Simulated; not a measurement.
The same group exchange along the group B, Al, Ga, In.

Computed with an electronic-structure code on PBE0-D4/def2-TZVP structures; ΔE is electronic, products minus reactants. CBS: MP2 limit from def2 TZ/QZ plus the TZ coupled-cluster correction, frozen cores. For Ga outer-core shells are correlated without core-valence functions, which leaves a few kJ/mol of doubt a bond. Scalar relativity is left out up to krypton. Each species was taken in one conformer, which may not be the lowest.

Q: Order these by ΔE at CCSD(T)/CBS, lowest first. (Estimate.)
A. `FB(F)O[SiH3]` + `CSC(C)C` → `CC(C)S[SiH3]` + `COB(F)F`
B. `[F][Al]([F])[O][SiH3]` + `CSC(C)C` → `CC(C)S[SiH3]` + `C[O][Al]([F])[F]`
C. `[F][Ga]([F])[O][SiH3]` + `CSC(C)C` → `CC(C)S[SiH3]` + `C[O][Ga]([F])[F]`

A: A (+0.81 eV), C (+0.99 eV), B (+1.11 eV).

Largest T1 diagnostic: 0.014, for `C[O][Ga]([F])[F]`.

Wall times of runs on species here: PBE0-D4/def2-TZVP vibrational analysis (7 runs), 67 s to 5.2 min each. They ran on 2 to 4 threads of Arm Neoverse V1 or Arm Neoverse V2 (where recorded). Some shared hosts; development build.
